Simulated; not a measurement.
Neutral livermorium, configuration [Rn] 5f14 6d10 7s2 7p2 7d2 (a chosen configuration; the ground configuration is not known).

All-electron calculation, scalar-relativistic Kohn-Sham, SOGGA, spin-polarised, spherical densities, finite nucleus; open shells are filled with parallel spins first (spin-orbit coupling, left out, can overturn this in heavy ions); Fermi nuclear charge, rms radius 6.12 fm (estimated from 0.836 A^(1/3) + 0.57 fm). Program: a radial shooting solver on a logarithmic mesh with Libxc functionals.

Energy parts (hartree):
total: -51632.3054
kinetic: 70684.2489
electron-nucleus: -139676.9487
Hartree: 18078.9235
exchange-correlation: -718.5291

Orbitals (lengths in bohr, moments of r in powers of bohr; r(max) is where P^2 peaks):
orbital  occ.  eigenvalue (hartree)    r(max)
1s up       1             -7788.517  0.004749
1s down     1             -7788.516  0.004749
2s up       1             -1615.337   0.03187
2s down     1             -1615.336   0.03187
2p up       3             -1180.326   0.03033
2p down     3             -1180.325   0.03033
3s up       1             -437.2164   0.09306
3s down     1             -437.2158   0.09306
3p up       3             -321.7819    0.1030
3p down     3             -321.7813    0.1030
3d up       5             -256.9387   0.08572
3d down     5             -256.9382   0.08572
4s up       1             -127.6219    0.2067
4s down     1             -127.6211    0.2067
4p up       3             -90.33804    0.2348
4p down     3             -90.33730    0.2348
4d up       5             -65.71882    0.2379
4d down     5             -65.71804    0.2379
4f up       7             -43.56023    0.1997
4f down     7             -43.55949    0.1997
5s up       1             -34.73080    0.4099
5s down     1             -34.72941    0.4099
5p up       3             -22.19154    0.4750
5p down     3             -22.19023    0.4750
5d up       5             -13.09144    0.5212
5d down     5             -13.08984    0.5212
5f up       7              -4.85937    0.5660
5f down     7              -4.85720    0.5659
6s up       1              -7.25773    0.7997
6s down     1              -7.25410    0.7996
6p up       3              -3.70638    0.9735
6p down     3              -3.70249    0.9736
6d up       5              -1.20710     1.215
6d down     5              -1.19431     1.213
7s up       1              -1.02043     1.732
7s down     1              -0.98177     1.717
7p up       2              -0.37961     2.399
7p down     0              -0.31262     2.360
7d up       2              -0.04767     4.551

The highest occupied level is 7d up at -1.297 eV. The configuration is held as typed, so some empty levels lie below it. Spin moment in Bohr magnetons: 4. Summed over all electrons, <r^2> = 147.3 bohr^2, which gives a Langevin (diamagnetic) susceptibility term of -117 x 10^-6 cm^3/mol.

The run behind this needed 0.37 s of wall time on one thread (processor not recorded).
